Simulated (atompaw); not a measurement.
# Pseudopotential generation for protactinium (Pa): PAW (atompaw), PBE, scalar-relativistic.

Input for atompaw 4.2.0.5:

```
Pa 91
GGA-PBE scalarrelativistic loggrid 2001 logderivrange -2 5 176
7 7 6 5 0 0
7 1 0
6 2 1
5 3 2
0 0 0
c
c
c
c
c
c
v
c
c
c
c
c
v
c
c
c
v
c
v
3
3.00 2.75 2.95 1.75
y
0.6
n
y
3.45
n
y
0.9
n
y
0.5
n
custom polynom vanderbiltortho besselshape
bessel
3.00
3.00
3.00
3.00
3.00
3.00
2.05
3.00
PWSCFOUT
UPFDX 0.0125d0 UPFXMIN -7.d0 UPFZMESH 91.d0
END
```

Command:

```bash
atompaw < Pa.input > Pa.log
```

The program printed (summary file):

```
Completed calculations for Pa (AE)

 Exchange-correlation type: GGA, Perdew-Burke-Ernzerhof

 Radial integration grid is logarithmic
 r0 =   7.6178356E-05 h =   6.9322304E-03   n =      2001 rmax =   8.0000000E+01

 Scalar relativistic calculation

 AEatom converged in  35 iterations
   nz     =  91.00
   delta  =       5.206590673066E-15

 All Electron Orbital energies:
  n  l      occupancy      energy
  1  0      2.0000000E+00 -8.3093715E+03
  2  0      2.0000000E+00 -1.5471092E+03
  3  0      2.0000000E+00 -3.8909381E+02
  4  0      2.0000000E+00 -9.8399727E+01
  5  0      2.0000000E+00 -2.1656569E+01
  6  0      2.0000000E+00 -3.3569930E+00
  7  0      2.0000000E+00 -3.0588316E-01
  2  1      6.0000000E+00 -1.2892156E+03
  3  1      6.0000000E+00 -3.1733895E+02
  4  1      6.0000000E+00 -7.4963169E+01
  5  1      6.0000000E+00 -1.4473372E+01
  6  1      6.0000000E+00 -1.6462959E+00
  7  1      0.0000000E+00 -8.5567948E-02
  3  2      1.0000000E+01 -2.5425445E+02
  4  2      1.0000000E+01 -5.1083706E+01
  5  2      1.0000000E+01 -6.8433777E+00
  6  2      1.0000000E+00 -1.7388005E-01
  4  3      1.4000000E+01 -2.5642161E+01
  5  3      2.0000000E+00 -1.7265164E-01

 Total energy
   Total                    :   -54411.82733045876375

 ---
 Completed calculations for Pa (SC)

 Exchange-correlation type: GGA, Perdew-Burke-Ernzerhof

 Radial integration grid is logarithmic
 r0 =   7.6178356E-05 h =   6.9322304E-03   n =      2001 rmax =   8.0000000E+01

 Scalar relativistic calculation

 SCatom converged in   4 iterations
   nz     =  91.00
   delta  =       6.232269573377E-15

 Valence Electron Orbital energies:
  n  l      occupancy      energy
   7  0      2.0000000E+00 -3.0588316E-01
   7  1      0.0000000E+00 -8.5567941E-02
   6  2      1.0000000E+00 -1.7388004E-01
   5  3      2.0000000E+00 -1.7265164E-01

 Total energy
   Total                    :   -54411.82733045120403
   Valence                  :     -928.58808884070493

 PAW parameters:
       lmax =            3
         rc =    3.0133648230640806
        irc =         1528
   rc_shape =    2.7536738258892535
    rc_vloc =    2.9513423873679718
    rc_core =    1.7547479598899276
   Vloc: truncated form - Vps(r)=A.sin(qr)/r for r<rc
   Projector type: polynomial pseudization + Vanderbilt ortho.
   Bessel compensation charge shape zeroed at   2.7537E+00

 Number of basis functions     8
 No.   n  nodes  l      Energy         Cp coeff         Occ
  1    7    6    0   -0.3058832E+00 -0.6517597E+02  0.2000000E+01
  2  999    7    0    0.6000000E+00  0.5553751E+01  0.0000000E+00
  3    7    5    1   -0.8556794E-01 -0.1012302E+03  0.0000000E+00
  4  999    6    1    0.3450000E+01  0.5166433E+00  0.0000000E+00
  5    6    3    2   -0.1738800E+00  0.3064849E+03  0.1000000E+01
  6  999    4    2    0.9000000E+00  0.1036219E+00  0.0000000E+00
  7    5    1    3   -0.1726516E+00 -0.1092028E+00  0.2000000E+01
  8  999    2    3    0.5000000E+00  0.5630391E+01  0.0000000E+00

 Eigenvalues of overlap operator (in the basis of projectors):
    1        1.31996352E-03
    2        2.74985161E-01
    3        8.92157917E-01
    4        1.84554227E+00
    5        8.40668330E+01
    6        9.89823849E+01
    7        1.21047253E+02
    8        2.89682479E+03

 Orbital leakage outside PAW augmentation regions
   orb  is_core?  %out_of_sphere
   1 0    T           0.00
   2 0    T           0.00
   3 0    T           0.00
   4 0    T          -0.00
   5 0    T           0.00
   6 0    T           0.68
   7 0    F          79.71
   2 1    T           0.00
   3 1    T           0.00
   4 1    T           0.00
   5 1    T           0.00
   6 1    T           5.04
   7 1    F          95.65
   3 2    T           0.00
   4 2    T           0.00
   5 2    T           0.00
   6 2    F          51.24
   4 3    T           0.00
   5 3    F           6.75

 Summary of PAW energies
   Total valence energy     :   -928.58810153384422
   Smooth energy            :      5.13827366442774
   One center               :   -933.72637519827197
   Smooth kinetic           :      8.41571897450947
   Vloc energy              :      2.77801858699136
   Smooth exch-corr         :    -16.90577298975017
   One-center xc            :   -908.43232116236186
```

Note: ghost states, extra bound levels that the all-electron valence spectrum of the same l lacks: s at -49.0 eV, p at -22.1 eV. A true bound ghost makes a file unfit for plane-wave use.

The run took about 10 s on one core of a shared server CPU.
